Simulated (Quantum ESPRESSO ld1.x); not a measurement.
One sound ld1.x (Quantum ESPRESSO 7.5) input for neutral neon gives E = -128.3749 hartree in 25 iterations:

```
 &input
    zed=10.0,
    iswitch=1,
    rel=1,
    dft='PW',
    config='[Ne]',
    verbosity='high',
    prefix='ld1',
    max_out_wfc=37,
    file_charge='ld1.rho',
 /
```

Changed or added lines, one case at a time, and what came of them:

- dft='B3LYP': silently wrong. The run ends normally but computes no exact exchange: ld1.x 7.5 accepts the name and uses a semilocal functional in its place (index line 7 12 9 7 0 0 0). The numbers are not those of the hybrid.
- config='[Ne] 3p4': spurious. The string holds 14 electrons for Z = 10, so the species has charge -4 and is not the one meant. The equations of the added shell fail (the log warns of at least one error in the KS equations), so the printed solution is spurious even though the residual is small.
- rel=2 lsd=1: refused. The program stops in ld1_readin with "local spin density and spin-orbit not allowed": spin polarisation goes with rel = 0 or 1 alone.
- zed=-3.0: refused. The program stops in ld1_readin with "wrong nuclear charge zed:  -3.00": zed must lie above 0 and at most 103.
- noscf=.true.: ran as typed. With noscf the program prints the levels of a bare nucleus, with no screening and no total energy; they are not those of the atom.
- dx=0.001: refused. The program stops in do_mesh with "ndmx is too small": the mesh holds 3500 points at most, so dx, xmin and rmax must fit that.
- config='[Pd] 5s1': refused. The program stops in el_config with "wrong core: Pd": the cores known are He, Ne, Ar, Kr, Xe, Hg and Rn.
